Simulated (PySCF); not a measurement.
## Structure from 2D NMR

Compound of formula C$_{4}$H$_{7}$P$_{3}$Si. Correlations simulated from computed shifts and the bond graph:

HSQC (one-bond C–H):
```tsv
δH	δC
11.16	187.3
3.52	32.3
```

HMBC (two and three bonds, from the bond graph):
```tsv
δH	δC
11.16	210.2, 197.3
5.07	197.3
3.52	210.2
```

Carbons without hydrogens: δ 210.2, 197.3.

PySCF 2.14.0 with density-fitted response routines calculation with GIAO PBE0/pcSseg-1 shieldings and geometry from GFN2-xTB; non-relativistic Hamiltonian, gas phase, one computed conformer, averaged over atoms made equivalent by symmetry, fast rotation or ring inversion.

Referencing at the same level of theory: 1H (σref 31.72), 13C (σref 186.93) vs TMS.

Exchangeable hydrogens are left out of these lists.

Problem. Work out the connectivity.

Solution. `Cc1pcpc([SiH3])p1`.

Structure with atom numbers: `[CH3:1][c:2]1[p:3][cH:4][p:5][c:6]([SiH3:7])[p:8]1`. Each H is labelled by its parent atom.

1. δC 210.2 is C2, a substituted aromatic carbon.
2. δC 197.3 is C6, a substituted aromatic carbon.
3. δC 187.3 is C4, an aromatic CH (δH 11.16).
4. δC 32.3 is C1, a methyl carbon on an aromatic ring (δH 3.52).
5. HMBC from δH 11.16 reaches the proton-free carbons C2, C6.
6. HMBC from δH 5.07 reaches the proton-free carbon C6.
7. HMBC from δH 3.52 reaches the proton-free carbon C2.

The data come from this structure; uniqueness wasn't tested.

Shifts are as computed. Against solution values, carbons near 30 ppm lie about +3 ppm off and those near 130 ppm about +5 ppm. Of 1211 compounds with measured shifts, 218 miss one by over three times the rms of a fit or turn the order of signals round; such compounds aren't used in these exercises.

Run time: the PBE0/pcSseg-1 NMR shielding run behind this (15 atoms in its input) took 38 s (wall time) on one thread (processor not recorded).
